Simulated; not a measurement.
C6H4, SMILES `[c]1cc[c]cc1` (charge 0, multiplicity 3).

Cartesian coordinates (Å):
```xyz
10

C     -0.1383     1.3013    -0.1245
C     -1.2957     0.5641    -0.0776
C     -1.1480    -0.8258     0.0554
C      0.1383    -1.3012     0.1245
C      1.2957    -0.5641     0.0776
C      1.1480     0.8258    -0.0554
H     -2.2766     1.0197    -0.1390
H     -2.0111    -1.4790     0.1001
H      2.2766    -1.0197     0.1390
H      2.0111     1.4790    -0.1001
```
Charge 0, spin multiplicity 3.

Task: Give the CASSCF energy and the corrected energy for frozen-core SC-NEVPT2@CASSCF(2e,2o)/cc-pVTZ // B3LYP-D3(BJ)/def2-TZVP.

Result: 
```
Item                        Value
-------------------  ------------
CASSCF energy        -229.4701 Ha
corrected energy     -230.3479 Ha
```
